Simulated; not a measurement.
# Ligand exchange: GaBr + Sn(CH3)3Cl → GaCl + Sn(CH3)3Br

Species: GaBr, singlet; Sn(CH3)3Cl (trimethyltin chloride), singlet; GaCl, singlet; Sn(CH3)3Br (trimethyltin bromide), singlet. The partners trade Br for Cl: Ga–Br and Sn–Cl bonds give way to Ga–Cl and Sn–Br.

Shapes, held fixed at every level: PBE0-D4/def2-TZVP. Programs: an electronic-structure code. The zero-point and thermal change to 298 K, harmonic and unscaled (PBE0-D4/def2-TZVP), is -0.1 kJ/mol.

| level | kind | ΔH(298 K) (kJ/mol) | less CCSD(T)/def2-TZVPP |
| --- | --- | --- | --- |
| HF/def2-SVP | Hartree–Fock | -1.2 | +2.2 |
| PBE-D4/def2-TZVPP | GGA | -2.2 | +1.2 |
| B3LYP-D4/def2-TZVPP | global hybrid | -2.2 | +1.2 |
| wB97X-V/def2-TZVPP | range-separated hybrid | -3.9 | -0.5 |
| B2PLYP/def2-TZVPP | double hybrid | -2.7 | +0.7 |
| CCSD(T)/def2-SVP | coupled cluster or CI | -4.9 | -1.5 |
| CCSD/def2-SVP | coupled cluster or CI | -4.3 | -0.9 |
| CCSD(T)/def2-TZVPP | coupled cluster or CI | -3.4 | 0.0 |

The highest level, CCSD(T)/def2-TZVPP, gives ΔH(298 K) = -3.4 kJ/mol; the levels span -4.9 to -1.2. That is about zero within the method's error. The column of differences is taken from that level and isn't an error. No measured value is set beside it here. For atoms past krypton def2 sets carry core potentials with scalar relativity. Relativity is left out for Br, Ga. Outer-core shells of Br, Ga, Sn are correlated, in sets that cover them unevenly.

Cost: 28 timed runs behind this (inputs of 2 to 14 atoms) needed 0.55 s to 3 min of wall time each (median 6 s), on 2 to 4 threads of AMD EPYC 7R13 or Arm Neoverse V1, plus one NVIDIA H100 GPU for 14 of the runs. The hosts and some GPUs were shared, and the program was a development build.
